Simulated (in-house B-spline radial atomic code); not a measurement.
A radial electron density 4πr²n(r) was computed for an atom or ion in its tabulated ground configuration with an all-electron radial atomic-structure program (B-spline basis); method: Dirac-Hartree-Fock, average of configuration. Columns: r (bohr), 4πr²n(r) (electrons per bohr), bar.

```
  0.0002     4.17 #
0.000249    5.775 #
0.000309    7.876 ##
0.000385    10.69 ##
0.000479    14.37 ###
0.000595    19.11 ####
 0.00074    25.23 ######
0.000921    33.04 #######
 0.00115    42.98 ##########
 0.00142    54.53 ############
 0.00177    68.91 ###############
  0.0022     85.3 ###################
 0.00274    103.5 #######################
 0.00341    122.3 ###########################
 0.00424    139.8 ###############################
 0.00527    153.9 ##################################
 0.00656    162.2 ####################################
 0.00815    162.9 ####################################
  0.0101    156.7 ###################################
  0.0126      147 #################################
  0.0157    141.3 ###############################
  0.0195    146.7 #################################
  0.0243    165.3 #####################################
  0.0302    187.7 ##########################################
  0.0375    197.6 ############################################
  0.0467    185.5 #########################################
  0.0581      165 #####################################
  0.0722      164 #####################################
  0.0898    186.2 #########################################
   0.112    193.9 ###########################################
   0.139    161.6 ####################################
   0.173    128.5 #############################
   0.215    136.2 ##############################
   0.267    145.8 ################################
   0.332    111.2 #########################
   0.413    66.22 ###############
   0.514    51.85 ############
    0.64    49.91 ###########
   0.795    39.27 #########
   0.989    26.49 ######
    1.23    17.56 ####
    1.53    10.58 ##
     1.9    5.028 #
    2.37    1.661 
    2.94   0.3719 
    3.66  0.04849 
    4.55 0.003405 
    5.66 0.0001101
```

(1) Which atom or ion is it?
A. Fm3+
B. Cf3+
C. Es3+
D. Md3+

## Answers

(1) A. The area under the curve, ∫4πr²n dr = ∫r·4πr²n d(ln r) on this logarithmic grid, is 97 electrons, which only this option has. The configuration is [Rn] 5f11.

Cost: a run of the calculation behind this took 2.2 s on one thread (processor not recorded).
